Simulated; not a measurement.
**Nudged elastic band run: Si40BH16**

Input file:

```yaml
crystal:
  lattice:
    - [7.67918, 0.0, 0.0]
    - [0.0, 15.358359, 0.0]
    - [0.0, 0.0, 18.2555]
  atoms:
    - { symbol: H, position: [0.409392, 0.0, 0.054778] }
    - { symbol: H, position: [0.090608, 0.0, 0.054778] }
    - { symbol: H, position: [0.909392, 0.0, 0.054778] }
    - { symbol: H, position: [0.590608, 0.0, 0.054778] }
    - { symbol: H, position: [0.409392, 0.25, 0.054778] }
    - { symbol: H, position: [0.090608, 0.25, 0.054778] }
    - { symbol: H, position: [0.909392, 0.25, 0.054778] }
    - { symbol: H, position: [0.590608, 0.25, 0.054778] }
    - { symbol: H, position: [0.409392, 0.5, 0.054778] }
    - { symbol: H, position: [0.090608, 0.5, 0.054778] }
    - { symbol: H, position: [0.909392, 0.5, 0.054778] }
    - { symbol: H, position: [0.590608, 0.5, 0.054778] }
    - { symbol: H, position: [0.409392, 0.75, 0.054778] }
    - { symbol: H, position: [0.090608, 0.75, 0.054778] }
    - { symbol: H, position: [0.909392, 0.75, 0.054778] }
    - { symbol: H, position: [0.590608, 0.75, 0.054778] }
    - { symbol: Si, position: [0.25, 0.0, 0.1021884] }
    - { symbol: Si, position: [0.75, 0.0, 0.1021884] }
    - { symbol: Si, position: [0.25, 0.25, 0.1021884] }
    - { symbol: Si, position: [0.75, 0.25, 0.1021884] }
    - { symbol: Si, position: [0.25, 0.5, 0.1021884] }
    - { symbol: Si, position: [0.75, 0.5, 0.1021884] }
    - { symbol: Si, position: [0.25, 0.75, 0.1021884] }
    - { symbol: Si, position: [0.75, 0.75, 0.1021884] }
    - { symbol: Si, position: [0.24968205, 0.12509358, 0.17134349] }
    - { symbol: Si, position: [0.74326328, 0.12505127, 0.17413324] }
    - { symbol: Si, position: [0.25184224, 0.37497444, 0.17672513] }
    - { symbol: Si, position: [0.75453397, 0.37505079, 0.17567268] }
    - { symbol: Si, position: [0.25100008, 0.62523647, 0.17183299] }
    - { symbol: Si, position: [0.75090471, 0.62520731, 0.17224215] }
    - { symbol: Si, position: [0.24986456, 0.87508364, 0.17831342] }
    - { symbol: Si, position: [0.74967706, 0.87380262, 0.17682103] }
    - { symbol: Si, position: [-1.109e-05, 0.12245343, 0.24060373] }
    - { symbol: Si, position: [0.49077746, 0.12524217, 0.24766752] }
    - { symbol: Si, position: [0.00185015, 0.37712232, 0.25177706] }
    - { symbol: Si, position: [0.50541993, 0.37765027, 0.24885734] }
    - { symbol: Si, position: [0.00167995, 0.62112061, 0.24250817] }
    - { symbol: Si, position: [0.50045718, 0.62081114, 0.24240443] }
    - { symbol: Si, position: [-0.002207, 0.87307377, 0.25294257] }
    - { symbol: Si, position: [0.50135191, 0.87283287, 0.25310308] }
    - { symbol: Si, position: [-0.02358885, 0.00311063, 0.32143791] }
    - { symbol: Si, position: [0.51826394, 0.001496, 0.3234552] }
    - { symbol: Si, position: [0.00202019, 0.24558902, 0.31731871] }
    - { symbol: Si, position: [0.49887855, 0.25583976, 0.32495363] }
    - { symbol: Si, position: [0.00274416, 0.50396524, 0.32374445] }
    - { symbol: Si, position: [0.50165001, 0.50259522, 0.32265823] }
    - { symbol: Si, position: [0.00259439, 0.74360774, 0.32366237] }
    - { symbol: Si, position: [0.49778247, 0.74307286, 0.32286018] }
    - { symbol: Si, position: [0.24770282, 0.0517456, 0.35097113] }
    - { symbol: Si, position: [0.74895646, 0.04073195, 0.40414084] }
    - { symbol: Si, position: [0.23229433, 0.19686814, 0.38868204] }
    - { symbol: Si, position: [0.74933849, 0.17980283, 0.35237784] }
    - { symbol: Si, position: [0.2546394, 0.52353422, 0.39548208] }
    - { symbol: Si, position: [0.75079652, 0.53068456, 0.39372527] }
    - { symbol: Si, position: [0.25047766, 0.66664729, 0.3554478] }
    - { symbol: Si, position: [0.75015061, 0.67102736, 0.35359498] }
    - { symbol: B, position: [0.36547024, 0.29988707, 0.41228321] }
magnetization:
  spin_polarized: true
basis:
  ecutwfc: 420.0
kpoints:
  mp_grid: { grid: [2, 1, 1] }
hamiltonian:
  xc: lda
  pseudopotentials: { kind: paw, paw: { folder: soft_1 } }
scf:
  occupations: { method: gaussian, width: 0.02 }
  lower_state_search: "off"
neb:
  images: 5
  f_tol: 0.05
  initial_path: idpp
  max_iterations: 7
  constraints:
    - { sites: [0, 1, 2, 3, 4, 5, 6, 7, 8, 9, 10, 11, 12, 13, 14, 15, 16, 17, 18, 19, 20, 21, 22, 23] }
  final_atoms:
    - { symbol: H, position: [0.409392, 0.0, 0.054778] }
    - { symbol: H, position: [0.090608, 0.0, 0.054778] }
    - { symbol: H, position: [0.909392, 0.0, 0.054778] }
    - { symbol: H, position: [0.590608, 0.0, 0.054778] }
    - { symbol: H, position: [0.409392, 0.25, 0.054778] }
    - { symbol: H, position: [0.090608, 0.25, 0.054778] }
    - { symbol: H, position: [0.909392, 0.25, 0.054778] }
    - { symbol: H, position: [0.590608, 0.25, 0.054778] }
    - { symbol: H, position: [0.409392, 0.5, 0.054778] }
    - { symbol: H, position: [0.090608, 0.5, 0.054778] }
    - { symbol: H, position: [0.909392, 0.5, 0.054778] }
    - { symbol: H, position: [0.590608, 0.5, 0.054778] }
    - { symbol: H, position: [0.409392, 0.75, 0.054778] }
    - { symbol: H, position: [0.090608, 0.75, 0.054778] }
    - { symbol: H, position: [0.909392, 0.75, 0.054778] }
    - { symbol: H, position: [0.590608, 0.75, 0.054778] }
    - { symbol: Si, position: [0.25, 0.0, 0.1021884] }
    - { symbol: Si, position: [0.75, 0.0, 0.1021884] }
    - { symbol: Si, position: [0.25, 0.25, 0.1021884] }
    - { symbol: Si, position: [0.75, 0.25, 0.1021884] }
    - { symbol: Si, position: [0.25, 0.5, 0.1021884] }
    - { symbol: Si, position: [0.75, 0.5, 0.1021884] }
    - { symbol: Si, position: [0.25, 0.75, 0.1021884] }
    - { symbol: Si, position: [0.75, 0.75, 0.1021884] }
    - { symbol: Si, position: [0.24326326, 0.12505127, 0.17413324] }
    - { symbol: Si, position: [0.74968203, 0.12509358, 0.17134349] }
    - { symbol: Si, position: [0.25453395, 0.37505079, 0.17567268] }
    - { symbol: Si, position: [0.75184222, 0.37497444, 0.17672513] }
    - { symbol: Si, position: [0.25090469, 0.62520731, 0.17224215] }
    - { symbol: Si, position: [0.75100006, 0.62523647, 0.17183299] }
    - { symbol: Si, position: [0.24967704, 0.87380262, 0.17682103] }
    - { symbol: Si, position: [0.74986454, 0.87508364, 0.17831342] }
    - { symbol: Si, position: [-0.00922256, 0.12524217, 0.24766752] }
    - { symbol: Si, position: [0.49998889, 0.12245343, 0.24060373] }
    - { symbol: Si, position: [0.00541991, 0.37765027, 0.24885734] }
    - { symbol: Si, position: [0.50185013, 0.37712232, 0.25177706] }
    - { symbol: Si, position: [0.00045716, 0.62081114, 0.24240443] }
    - { symbol: Si, position: [0.50167993, 0.62112061, 0.24250817] }
    - { symbol: Si, position: [0.00135189, 0.87283287, 0.25310308] }
    - { symbol: Si, position: [0.49779298, 0.87307377, 0.25294257] }
    - { symbol: Si, position: [0.01826392, 0.001496, 0.3234552] }
    - { symbol: Si, position: [0.47641113, 0.00311063, 0.32143791] }
    - { symbol: Si, position: [-0.00112147, 0.25583976, 0.32495363] }
    - { symbol: Si, position: [0.50202017, 0.24558902, 0.31731871] }
    - { symbol: Si, position: [0.00164999, 0.50259522, 0.32265823] }
    - { symbol: Si, position: [0.50274414, 0.50396524, 0.32374445] }
    - { symbol: Si, position: [-0.00221755, 0.74307286, 0.32286018] }
    - { symbol: Si, position: [0.50259437, 0.74360774, 0.32366237] }
    - { symbol: Si, position: [0.24895644, 0.04073195, 0.40414084] }
    - { symbol: Si, position: [0.7477028, 0.0517456, 0.35097113] }
    - { symbol: Si, position: [0.24933847, 0.17980283, 0.35237784] }
    - { symbol: Si, position: [0.73229431, 0.19686814, 0.38868204] }
    - { symbol: Si, position: [0.2507965, 0.53068456, 0.39372527] }
    - { symbol: Si, position: [0.75463938, 0.52353422, 0.39548208] }
    - { symbol: Si, position: [0.25015059, 0.67102736, 0.35359498] }
    - { symbol: Si, position: [0.75047764, 0.66664729, 0.3554478] }
    - { symbol: B, position: [0.86547022, 0.29988707, 0.41228321] }
  order_check: false
```

Command:

```bash
$ dft run input.yaml --threads 4 --pin off --max-ram 10240MiB --backend cpu --events-out ev --progress --plain --runs-dir out
```

Output, in part (warnings, iteration lines):

```
NEB end point (image 0): max|allowed force component| = 2.602e-2 eV/Å (the criterion of neb.relax_end_points is 1.000e-2)
NEB end point (image 6): max|allowed force component| = 2.602e-2 eV/Å (the criterion of neb.relax_end_points is 1.000e-2)
NEB iter   1: max|band force component| = 2.228e0 eV/Å  barrier→ = 2.1845 eV  barrier← = 2.1845 eV  Δτ_max = 0.2000 Å  (100 SCF iters)
NEB iter   2: max|band force component| = 1.506e0 eV/Å  barrier→ = 1.2229 eV  barrier← = 1.2229 eV  Δτ_max = 0.2000 Å  (57 SCF iters)
NEB iter   3: max|band force component| = 1.552e0 eV/Å  barrier→ = 0.7869 eV  barrier← = 0.7869 eV  Δτ_max = 0.1036 Å  (58 SCF iters)
NEB iter   4: max|band force component| = 9.136e-1 eV/Å  barrier→ = 0.5502 eV  barrier← = 0.5502 eV  Δτ_max = 0.2000 Å  (55 SCF iters)
NEB iter   5: max|band force component| = 1.811e0 eV/Å  barrier→ = 0.5622 eV  barrier← = 0.5622 eV  Δτ_max = 0.1037 Å  (57 SCF iters)
NEB iter   6: max|band force component| = 6.443e-1 eV/Å  barrier→ = 0.4337 eV  barrier← = 0.4337 eV  Δτ_max = 0.2000 Å  (55 SCF iters)
NEB iter   7: max|band force component| = 4.519e-1 eV/Å  barrier→ = 0.3784 eV  barrier← = 0.3784 eV  CI = image 3  Δτ_max = 0.2000 Å  (59 SCF iters)
Error: NEB band did not converge after 7 iterations: max|band force component| = 4.52e-1 eV/Å (threshold 5.0e-2); raise `neb.max_iterations` in a new run, which can start from the last band evaluated (`neb.initial_path`, with `crystal.atoms` and `neb.final_atoms` set to its first and last images), …
```

The run ended unconverged. The band didn't meet its force threshold, so its energies are provisional: the largest band force was still 0.45 eV/Å, and over the last iterations the top moved between 0.38 and 0.56 eV. Inner images lie below an end point, which means an intermediate or an end that isn't the lowest structure nearby. Limits of this set-up: coarse k mesh, thin slab, slab without dipole correction, PAW files made for another functional.

Final band (atoms are numbered from 1 in the order of the input):

```csv
image,path coordinate (Å),energy (eV),Si44–B57 (Å),Si51–B57 (Å),Si43–B57 (Å)
0,0.00,0.00,2.01,1.93,3.39
1,1.14,-0.15,2.04,1.93,3.97
2,2.31,-0.81,2.01,1.92,4.11
3,3.45,0.38,2.01,3.14,3.66
4,4.59,0.03,2.03,3.80,3.26
5,5.73,0.02,2.22,4.15,2.12
6,6.90,0.00,3.39,3.65,2.01
```

The run took 9.8 min on 4 threads of Arm Neoverse V1, with other jobs on the host, peak memory 6.4 GiB.
